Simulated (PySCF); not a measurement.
# ¹⁷O chemical shifts

How the numbers were obtained: shielding tensors at PBE0/pcSseg-1 (GIAO), structure optimised with GFN2-xTB, in PySCF 2.14.0 with density-fitted response routines (non-relativistic, one averaged value for each set of equivalent atoms, one conformer, in vacuum).

Shieldings were converted by a linear fit to measured shifts: ¹⁷O (scatter 10.7 ppm rms, 12.2 ppm with the 3 outliers that the fit left out vs liquid water, solution or neat liquid). A few per cent of atoms miss by over 2 rms, more outside the fitted compound classes.

Question: Give the ¹⁷O shifts of `CC(=O)NC[SiH2]C=O`, `CCCO[SiH2]O[SiH3]`, `CCO[SiH]([SiH3])[SiH3]`, `CO[SiH2]/N=C(/C)C=O`, `S=C1C[SiH2]C[SiH2]O1`, `C=C([SiH2]N)C(=O)CC(N)=O`, `C=C(O[SiH3])C(=O)NC`.

Answer: 
```json
{"compound": "[CH3:1][C:2](=[O:3])[NH:4][CH2:5][SiH2:6][CH:7]=[O:8]", "environment": "O8: carbonyl oxygen", "δ (ppm)": "769.7"}
{"compound": "[CH3:1][C:2](=[O:3])[NH:4][CH2:5][SiH2:6][CH:7]=[O:8]", "environment": "O3: amide-type carbonyl oxygen", "δ (ppm)": "296.5"}
{"compound": "[CH3:1][CH2:2][CH2:3][O:4][SiH2:5][O:6][SiH3:7]", "environment": "O4: oxygen bonded to C, Si", "δ (ppm)": "-5.2"}
{"compound": "[CH3:1][CH2:2][CH2:3][O:4][SiH2:5][O:6][SiH3:7]", "environment": "O6: oxygen bonded to 2 Si", "δ (ppm)": "-13.0"}
{"compound": "CCO[SiH]([SiH3])[SiH3]", "environment": "oxygen bonded to C, Si", "δ (ppm)": "-27.1"}
{"compound": "[CH3:1][O:2][SiH2:3]/[N:4]=[C:5](/[CH3:6])[CH:7]=[O:8]", "environment": "O8: aldehyde oxygen", "δ (ppm)": "607.1"}
{"compound": "[CH3:1][O:2][SiH2:3]/[N:4]=[C:5](/[CH3:6])[CH:7]=[O:8]", "environment": "O2: oxygen bonded to C, Si", "δ (ppm)": "-13.5"}
{"compound": "S=C1C[SiH2]C[SiH2]O1", "environment": "oxygen bonded to C, Si, in a 6-membered ring", "δ (ppm)": "182.0"}
{"compound": "[CH2:1]=[C:2]([SiH2:3][NH2:4])[C:5](=[O:6])[CH2:7][C:8]([NH2:9])=[O:10]", "environment": "O6: ketone oxygen", "δ (ppm)": "522.3"}
{"compound": "[CH2:1]=[C:2]([SiH2:3][NH2:4])[C:5](=[O:6])[CH2:7][C:8]([NH2:9])=[O:10]", "environment": "O10: amide-type carbonyl oxygen", "δ (ppm)": "351.8"}
{"compound": "[CH2:1]=[C:2]([O:3][SiH3:4])[C:5](=[O:6])[NH:7][CH3:8]", "environment": "O6: amide-type carbonyl oxygen", "δ (ppm)": "288.0"}
{"compound": "[CH2:1]=[C:2]([O:3][SiH3:4])[C:5](=[O:6])[NH:7][CH3:8]", "environment": "O3: oxygen bonded to C, Si", "δ (ppm)": "37.2"}
```

In solution the two oxygens of a carboxylic acid give one averaged line by proton exchange, and hydrogen bonding shields acid and N–H amide carbonyl oxygens by tens of ppm; neither is in these numbers.

Cost: 7 timed runs behind this (PBE0/pcSseg-1 NMR shielding; inputs of 15 to 20 atoms) took 41 to 73 s of wall time each (median 65 s), on one thread of various Arm Neoverse processors. The hosts were shared with other jobs, which can slow a run.
